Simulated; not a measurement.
Valence configurations of Ac+ (all share [Rn]). All-electron calculation, scalar-relativistic Kohn-Sham, PBE, spin-polarised, spherical densities, finite nucleus; open shells are filled with parallel spins first (spin-orbit coupling, left out, can overturn this in heavy ions); Fermi nuclear charge, rms radius 5.6697 fm. Program: a radial shooting solver on a logarithmic mesh with Libxc functionals. Energies are relative to 7s2; eigenvalues in eV for spin up.

valence          E (eV)  moment (Bohr magnetons)   e(5f)   e(6d)   e(7p)    e(7s)
7s2               0.000                        0       -       -       -   -9.265
6d1 7s1           0.598                        2       -  -7.872       -   -9.112
6d2               1.870                        2       -  -7.153       -        -
5f0.5 6d1 7s0.5   2.471                        2  -4.336  -7.088       -   -8.513
5f1 7s1           3.157                        2  -4.055       -       -   -8.574
7s1 7p1           3.244                        2       -       -  -6.544  -10.374
5f0.5 7p1.5       6.436                        2  -6.888       -  -6.485        -
7p2               7.031                        2       -       -  -7.117        -
5f1.5 7p0.5       7.129                        2  -3.661       -  -5.249        -
5f2               8.037                        2  -2.819       -       -        -

NIST lists [Rn] 7s2 as the ground configuration; this level of theory agrees among the configurations tried. The energies are those of spherical high-spin densities, not of single terms.

Timing: 10 timed runs behind this took 0.3 to 0.39 s of wall time each (median 0.34 s), on one thread of Intel Xeon Platinum 8375C. The hosts were shared with other jobs.
